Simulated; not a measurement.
Consider the ligand exchange at a B–S bond: `CS[BH][GeH3]` + NH₃ → `N[BH][GeH3]` + CH₃SH.

Gas-phase electronic energies from the program, PBE0-D4/def2-TZVP geometries. CBS: MP2 limit from def2 TZ/QZ plus the TZ coupled-cluster correction, frozen cores. This one scheme is used for every species. For Ge outer-core shells are correlated without core-valence functions, which leaves a few kJ/mol of doubt a bond. Scalar relativity is left out up to krypton. Each species was taken in one conformer, which may not be the lowest.

```csv
species,CCSD(T)/CBS(def2) energy (Eh)
`CS[BH][GeH3]`,-2540.95420
NH₃,-56.50880
`N[BH][GeH3]`,-2159.24602
CH₃SH,-438.22835
```

Work out ΔE.

ΔE = (-2159.24602) + (-438.22835) − (-2540.95420) − (-56.50880) = -0.01137 Eh = -0.31 eV.

Largest T1 diagnostic among the species: 0.014.

The D4 term adds +0.05 eV with B3LYP and +0.03 eV with PBE0; it sums over pairs of atoms, weighted by their polarisabilities, and B3LYP, whose exchange is more repulsive, gets the larger term. In def2-TZVPP, CCSD(T) changes the Hartree–Fock value by +0.18 eV (the triples alone add +0.05 eV) and MP2 changes it by +0.22 eV.

B3LYP here is the variant with VWN-RPA as its local correlation; programs differ in this.

Wall-clock times of runs on species here (4 to 11 atoms): PBE0-D4/def2-TZVPP single point (4 runs), 0.35 to 3.9 s each; CCSD(T)/def2-TZVPP single point (4 runs), 1.4 s to 3.4 min each. They ran on 2 to 4 threads of various AMD EPYC, Arm Neoverse and Intel Xeon processors. The hosts were shared with other jobs. The program was a development build.
